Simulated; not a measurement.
Worked example: the barrier

An elementary step of CH10BNO, singlet (CH₅B ([BH2][CH3]) + H₂O + NH₃ → BNH₄ ([BH2][NH2]) + CH₄ + H₂O; bonds formed: C2–H7, H5–O8; dative contacts that become bonds: B1–N6; bonds broken: B1–C2, H5–N6, H7–O8). “Start” is the structure reached by relaxing down from the saddle towards the reactants; PBE0-D4/def2-TZVP structures. The saddle:

B1  (-0.663, 0.235, -0.679)
C2  (-0.246, -1.417, 0.010)
H3  (-1.002, -0.134, -1.776)
H4  (-1.563, 0.694, -0.013)
H5  (0.908, 0.973, 0.651)
N6  (0.542, 1.209, -0.671)
H7  (0.127, -0.427, 0.790)
O8  (0.877, 0.370, 1.594)
H9  (-0.036, -1.887, 0.985)
H10  (0.503, -1.812, -0.675)
H11  (-1.238, -1.782, -0.243)
H12  (1.247, 0.998, -1.366)
H13  (0.233, 2.159, -0.834)
H14  (0.312, 0.823, 2.225)
(Å)

Program: an electronic-structure code. Basis: def2-TZVPP and def2-QZVPP. Cores are frozen in the correlated methods.

Energies in eV:

| quantity | saddle | start |
| --- | --- | --- |
| Hartree–Fock, triple zeta (X = 3) | -5379.13125 | -5381.93558 |
| Hartree–Fock, quadruple zeta (X = 4) | -5379.39605 | -5382.20604 |
| MP2 correlation, X = 3 | -22.90574 | -22.06299 |
| MP2 correlation, X = 4 | -24.42400 | -23.57979 |
| CCSD(T) correlation, X = 3 | -24.80427 | -24.07212 |

**Question.** Work out the barrier at the basis limit: extrapolate Hartree–Fock as E(X) = E∞ + A exp(−7.88 √X) and the MP2 correlation as E(X) = E∞ + B X^−2.97 (the exponents that Neese and Valeev fitted for def2-TZVPP and QZVPP), then add CCSD(T) − MP2 in triple zeta.

**Answer.** Each step is linear, so take the differences first (saddle − start): Hartree–Fock 2.80433 (X = 3) and 2.80999 (X = 4); MP2 correlation -0.84275 and -0.84421; CCSD(T) correlation -0.73215.
Two points give E∞ = E(4) + w [E(4) − E(3)], with w = 1/(exp(7.88 (2 − √3)) − 1) = 0.1377 for Hartree–Fock and w = 1/((4/3)^2.97 − 1) = 0.7407 for the correlation.
Hartree–Fock: 2.80999 + 0.1377 × 0.00566 = 2.8108 eV.
MP2 correlation: -0.84421 + 0.7407 × (-0.00146) = -0.8453 eV.
CCSD(T) − MP2: -0.73215 − (-0.84275) = 0.1106 eV.
Sum: 2.8108 + (-0.8453) + 0.1106 = 2.0761 eV, or 47.88 kcal/mol. Plain CCSD(T) in triple zeta gives 2.0722 eV, so the larger basis shifts the result by 0.0039 eV.

No T1 diagnostic of these runs exceeds 0.011.

The step is the kind of exchange with an N–H group that builds nitride films in atomic layer and chemical vapour deposition.

Labels in which every atom is bracketed show which atoms are joined, not bond orders.

For scale, one of the runs: CCSD(T)/def2-TZVPP, 264 basis functions (an equivalent command: `dft run in.yaml --threads 4`). Hardware: 4 CPU threads, shared host. Wall time 2.4 min; peak host memory 6.8 GiB.
